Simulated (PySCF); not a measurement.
## Static response to an electric field

Compound: Os(C5H4Me)(CO)2(GeMe3), C₁₁H₁₆GeO₂Os (singlet state).
Cartesian coordinates in Å at the PBE0-D3(BJ)/def2-SVP level; atoms count from 1:
```xyz
31
C11H16GeO2Os angstrom
Os     0.1839    0.8800    0.0914
C      1.5209    1.2149    1.9396
C      2.8892    1.8127    1.9275
C      0.2930    1.9050    2.1436
C     -0.7734    0.9442    2.1691
C     -0.2005   -0.3444    1.9879
C      1.2083   -0.1854    1.8313
H      3.5593    1.2631    1.2523
H      3.3291    1.7804    2.9374
H      2.8613    2.8613    1.6021
H      0.1865    2.9809    2.2736
H     -1.8286    1.1594    2.3262
H     -0.7420   -1.2885    1.9730
H      1.9307   -0.9881    1.6932
C      1.4667    0.8812   -1.2648
O      2.2969    0.8704   -2.0662
C     -0.9186    1.9893   -0.9346
O     -1.6133    2.6806   -1.5427
Ge    -0.8892   -0.9924   -1.1914
C     -2.7381   -1.2787   -0.5797
C     -0.9711   -0.6761   -3.1280
C      0.1179   -2.6606   -0.9168
H     -3.2006   -2.1059   -1.1412
H     -3.3370   -0.3707   -0.7458
H     -2.7793   -1.5252    0.4919
H     -1.5652    0.2229   -3.3505
H      0.0372   -0.5352   -3.5450
H     -1.4393   -1.5345   -3.6346
H      1.1472   -2.5474   -1.2890
H      0.1658   -2.9346    0.1478
H     -0.3590   -3.4893   -1.4638
```

Level: CAM-B3LYP/def2-SVPD (PySCF), static field, nuclei fixed, core orbitals frozen in the response. The polarisability tensor in these axes (au):

```
x   190.44   6.34  13.33
y     6.34 180.86   8.69
z    13.33   8.69 206.28
```

Q: What are the eigenvalues, a third of the trace, and Δα (Δα² = ½Σ(αi − αj)² over the three pairs)?

A: Principal values 177.45, 183.10 and 217.03 au; mean 192.52 au = 28.53 Å³ = 31.74 × 10⁻⁴⁰ C²·m²/J; Δα = 37.08 au (19 % of the mean).

Q: What is the dipole moment, and where does it point?

A: (0.80, -0.36, 4.19) D, 4.28 D in size, pointing from the negative to the positive side. Measured along this direction, the outermost atoms are H28 and H26 at the negative end and H9 at the positive end.

Q: What molar refraction does this α imply?

A: Lorentz–Lorenz: R = (4π/3)N_A α = 2.5225 cm³/(mol·Å³) × 28.53 Å³ = 72.0 cm³/mol, in the limit of long wavelengths.

Q: In TDDFT the mean static polarisability is Σ f/ω² over all singlet excitations (ω in hartree). How much of it do the 15 lowest give? Their energies (eV) and oscillator strengths: 4.36, 0.0003; 4.79, 0.0008; 5.12, 0.0524; 5.25, 0.0064; 5.40, 0.0018; 5.44, 0.0005; 5.54, 0.0022; 5.64, 0.0034; 5.79, 0.0056; 5.90, 0.1063; 5.91, 0.0109; 5.98, 0.0076; 6.04, 0.0093; 6.11, 0.0254; 6.28, 0.0005.

A: They add up to 5.36 au, 2.8 % of the 192.52 au; the largest single term is 2.26 au, from the state at 5.90 eV. Terms in order: 0.01, 0.03, 1.48, 0.17, 0.05, 0.01, 0.05, 0.08, 0.12, 2.26, 0.23, 0.16, 0.19, 0.50, 0.01 au. Higher excitations give the rest. The strengths listed sum to 0.234.

Q: Along which axes do the principal values lie, and how far do the nuclei extend along each?

A: Largest value along (0.48, 0.28, 0.83), where the nuclei span 8.69 Å; middle along (0.82, 0.20, -0.54), 6.01 Å; least along (-0.32, 0.94, -0.14), 6.20 Å. The strongest response lies along the longest span, while the other two are in reverse order.

Q: What depolarisation ratio follows for Rayleigh scattering of linearly polarised light, taking the static tensor?

A: ρ = 3Δα²/(45ᾱ² + 4Δα²) = 4124.3/(1667937 + 5499.0) = 0.00246.

Geometry: PBE0-D3(BJ)/def2-SVP; no solvent, vibrations or thermal averaging. Atoms past krypton carry effective core potentials; spin–orbit coupling is left out. The calculation is non-relativistic apart from the core potentials, for germanium too.

Cost: the TDDFT CAM-B3LYP/def2-SVPD run behind this (31 atoms in its input) needed 20 min (wall time) on 2 threads of Intel Xeon at 2.5 GHz, with a peak memory of 4.9 GiB. The host was shared with other jobs, which can slow a run.
